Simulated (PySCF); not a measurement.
AlF2GeH3, SMILES [F][Al]([F])[GeH3]. Atoms are numbered in the order given.

```xyz
7

Al     0.5194    -0.5744     0.7544
F      2.1289    -0.9574     0.6308
F     -0.2651    -1.1377     2.1037
Ge    -0.6492     0.7280    -0.9511
H     -1.5309     1.8066    -0.2973
H      0.3451     1.4101    -1.9054
H     -1.5662    -0.1900    -1.7809
```

The structure is a stationary point at PBE0-D3(BJ)/def2-SVP.

All values below come from ωB97X/def2-TZVP (PySCF).

Atomic charges (e):

```json
[
 {"atom": "Al1", "Mulliken": "0.77", "IAO": "[?]", "meta-Löwdin": "1.15"},
 {"atom": "F2", "Mulliken": "-0.34", "IAO": "[?]", "meta-Löwdin": "-0.53"},
 {"atom": "F3", "Mulliken": "-0.34", "IAO": "[?]", "meta-Löwdin": "-0.53"},
 {"atom": "Ge4", "Mulliken": "-0.18", "IAO": "[?]", "meta-Löwdin": "0.03"},
 {"atom": "H5", "Mulliken": "0.03", "IAO": "[?]", "meta-Löwdin": "-0.04"},
 {"atom": "H6", "Mulliken": "0.03", "IAO": "[?]", "meta-Löwdin": "-0.04"},
 {"atom": "H7", "Mulliken": "0.03", "IAO": "[?]", "meta-Löwdin": "-0.04"}
]
```

**Question.** What belongs in the gaps? (The exact figures need the calculation; the answer reports its results.)

**Answer.** 
- Al1, IAO: 1.27
- F2, IAO: -0.57
- F3, IAO: -0.57
- Ge4, IAO: 0.07
- H5, IAO: -0.07
- H6, IAO: -0.07
- H7, IAO: -0.07
